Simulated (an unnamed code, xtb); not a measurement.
One start, two levels: C2H10OSi2 (intended: SMILES C[SiH2]C[SiH2]O), torsions set: C1-Si2-C3-Si4 = 0 deg, Si2-C3-Si4-O5 = 180 deg, H6-C1-Si2-C3 = 60 deg.

```xyz
15

C     -0.9364    -1.2986     1.1047
Si    -1.2410    -0.7078    -0.6391
C      0.0859     0.5153    -1.1193
Si     1.2787     0.7445     0.3002
O      2.4993     1.8688    -0.1398
H     -0.9617    -0.4327     1.7976
H      0.0574    -1.7884     1.1602
H     -1.7240    -2.0254     1.3910
H     -2.5583    -0.0585    -0.7107
H     -1.2070    -1.8562    -1.5566
H      0.6348     0.1362    -2.0056
H     -0.3841     1.4895    -1.3655
H      0.5475     1.2499     1.4714
H      1.8983    -0.5466     0.6341
H      2.0104     2.7103    -0.3227
```
Charge 0, spin multiplicity 1.

With GFN2-xTB (xtb) the first stationary point (minimum) lies 11.0 kcal/mol below the start; the intended bonds are there; point group C1.

Problem. What does PBE0/def2-TZVP, restricted as run in the unnamed code give from the same start?

Solution. The same connectivity: the first stationary point (minimum) lies 7.38 kcal/mol below the start; the intended bonds are there; point group C1.
Bonds (Å): C1–Si2 1.871, C1–H6 1.092, C1–H7 1.093, C1–H8 1.093, Si2–C3 1.879, Si2–H9 1.491, Si2–H10 1.491, C3–Si4 1.863, C3–H11 1.096, C3–H12 1.097, Si4–O5 1.652, Si4–H13 1.491, Si4–H14 1.484, O5–H15 0.958; angles (°): Si2–C1–H6 111.3, Si2–C1–H7 110.9, Si2–C1–H8 110.6, H6–C1–H7 108.0, H6–C1–H8 108.0, H7–C1–H8 107.9, C1–Si2–C3 111.9, C1–Si2–H9 109.7, C1–Si2–H10 109.5, C3–Si2–H9 109.3, C3–Si2–H10 109.2, H9–Si2–H10 107.2, Si2–C3–Si4 115.6, Si2–C3–H11 108.5 (the first ones only). PBE0: Another start of this set ends 0.47 kcal/mol lower at this level (same bonds; that end against this one: another conformation, O–Si–C–Si torsions 62° against 173°; C1). Bonds are judged by distance (1.2 times the sum of covalent radii, 1.32 for bridging hydrogen, 1.5 where pieces are held stiffly; atoms across a flat four-ring of two O, N, S or halogen bridges, and doubly bridged s-block atoms, are not joined).
